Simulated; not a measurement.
Born–Oppenheimer molecular dynamics of CH5BOSi (9 atoms, charge 0, multiplicity 1). It starts from a relaxed structure.

Computed with RKS B3LYP-D4/def2-SVP.

```yaml
ensemble: NVT, Langevin thermostat
time_step: 1 fs
steps_asked: 300
set_temperature: 1000 K
friction: 0.005 /fs
seed: 493181
```

Frames 2 fs apart, positions in Å.

Velocities at 160.0 fs (Å/ps):

```
B -1.45 -1.71 -4.81
C -4.71 -3.59 -9.79
O -1.99 -1.98 -3.27
Si -2.54 -4.13 3.31
H -2.82 -32.08 -23.35
H 7.12 -4.53 -12.34
H 11.75 16.82 4.40
H 7.84 -7.15 3.12
H -10.62 2.89 -15.45
```

```xyz
9
Properties=species:S:1:pos:R:3 time_fs=160.0 energy_less_start_eV=0.504 T=263
B -0.439 1.066 -0.266
C 0.675 0.212 0.100
O 0.950 -0.987 -0.697
Si -0.077 -1.425 0.491
H -1.283 0.768 -1.053
H -0.842 2.117 0.341
H 1.494 0.594 0.634
H -1.571 -1.688 0.076
H 0.240 -2.384 1.603
9
Properties=species:S:1:pos:R:3 time_fs=162.0 energy_less_start_eV=0.333 T=455
B -0.447 1.066 -0.277
C 0.667 0.203 0.079
O 0.947 -0.991 -0.704
Si -0.084 -1.434 0.498
H -1.280 0.703 -1.106
H -0.811 2.085 0.309
H 1.540 0.624 0.650
H -1.537 -1.698 0.092
H 0.228 -2.365 1.563
9
Properties=species:S:1:pos:R:3 time_fs=164.0 energy_less_start_eV=0.364 T=431
B -0.462 1.070 -0.292
C 0.669 0.191 0.058
O 0.948 -0.999 -0.713
Si -0.091 -1.445 0.506
H -1.254 0.638 -1.151
H -0.759 2.040 0.272
H 1.569 0.632 0.658
H -1.478 -1.702 0.116
H 0.235 -2.345 1.535
9
Properties=species:S:1:pos:R:3 time_fs=166.0 energy_less_start_eV=0.311 T=514
B -0.484 1.072 -0.312
C 0.676 0.184 0.041
O 0.948 -1.009 -0.723
Si -0.100 -1.455 0.515
H -1.210 0.592 -1.171
H -0.711 2.027 0.261
H 1.538 0.596 0.635
H -1.438 -1.707 0.138
H 0.252 -2.351 1.560
9
Properties=species:S:1:pos:R:3 time_fs=168.0 energy_less_start_eV=0.287 T=545
B -0.510 1.069 -0.337
C 0.688 0.178 0.027
O 0.951 -1.019 -0.733
Si -0.108 -1.465 0.523
H -1.163 0.571 -1.178
H -0.688 2.084 0.287
H 1.486 0.529 0.605
H -1.445 -1.727 0.154
H 0.287 -2.388 1.624
9
Properties=species:S:1:pos:R:3 time_fs=170.0 energy_less_start_eV=0.397 T=498
B -0.534 1.060 -0.358
C 0.693 0.181 0.013
O 0.954 -1.031 -0.741
Si -0.112 -1.474 0.532
H -1.146 0.556 -1.204
H -0.691 2.144 0.319
H 1.504 0.472 0.614
H -1.506 -1.776 0.160
H 0.332 -2.413 1.687
9
Properties=species:S:1:pos:R:3 time_fs=172.0 energy_less_start_eV=0.470 T=478
B -0.554 1.053 -0.369
C 0.693 0.186 -0.003
O 0.954 -1.044 -0.746
Si -0.116 -1.484 0.542
H -1.177 0.547 -1.255
H -0.715 2.150 0.316
H 1.579 0.434 0.671
H -1.578 -1.823 0.162
H 0.383 -2.405 1.713
9
Properties=species:S:1:pos:R:3 time_fs=174.0 energy_less_start_eV=0.536 T=397
B -0.567 1.046 -0.374
C 0.692 0.190 -0.015
O 0.954 -1.056 -0.751
Si -0.121 -1.494 0.552
H -1.230 0.550 -1.310
H -0.754 2.103 0.267
H 1.615 0.404 0.708
H -1.619 -1.861 0.182
H 0.426 -2.367 1.703
9
Properties=species:S:1:pos:R:3 time_fs=176.0 energy_less_start_eV=0.392 T=507
B -0.573 1.037 -0.378
C 0.689 0.194 -0.022
O 0.950 -1.068 -0.755
Si -0.128 -1.506 0.559
H -1.270 0.577 -1.332
H -0.805 2.028 0.197
H 1.586 0.376 0.684
H -1.587 -1.883 0.219
H 0.453 -2.296 1.668
9
Properties=species:S:1:pos:R:3 time_fs=178.0 energy_less_start_eV=0.368 T=523
B -0.574 1.024 -0.385
C 0.683 0.192 -0.029
O 0.942 -1.081 -0.755
Si -0.133 -1.516 0.564
H -1.294 0.631 -1.310
H -0.867 1.977 0.145
H 1.516 0.358 0.629
H -1.512 -1.890 0.261
H 0.481 -2.225 1.643
9
Properties=species:S:1:pos:R:3 time_fs=180.0 energy_less_start_eV=0.425 T=518
B -0.570 1.004 -0.397
C 0.670 0.183 -0.035
O 0.932 -1.095 -0.752
Si -0.137 -1.523 0.564
H -1.312 0.694 -1.269
H -0.951 1.992 0.148
H 1.470 0.374 0.594
H -1.452 -1.895 0.296
H 0.522 -2.159 1.660
9
Properties=species:S:1:pos:R:3 time_fs=182.0 energy_less_start_eV=0.417 T=495
B -0.564 0.983 -0.410
C 0.652 0.169 -0.043
O 0.923 -1.109 -0.742
Si -0.139 -1.529 0.561
H -1.325 0.734 -1.239
H -1.031 2.023 0.172
H 1.487 0.435 0.608
H -1.446 -1.930 0.311
H 0.583 -2.112 1.713
```

Of the whole run (300 fs, mean temperature of the second half 680 K): The mean temperature of the second half is 32 % below the set value. A run of 0.3 ps of so small a system gives no equilibrium averages.

Run time: 16 min on 1 thread of Arm Neoverse V1, on a shared host, peak memory 0.15 GiB.
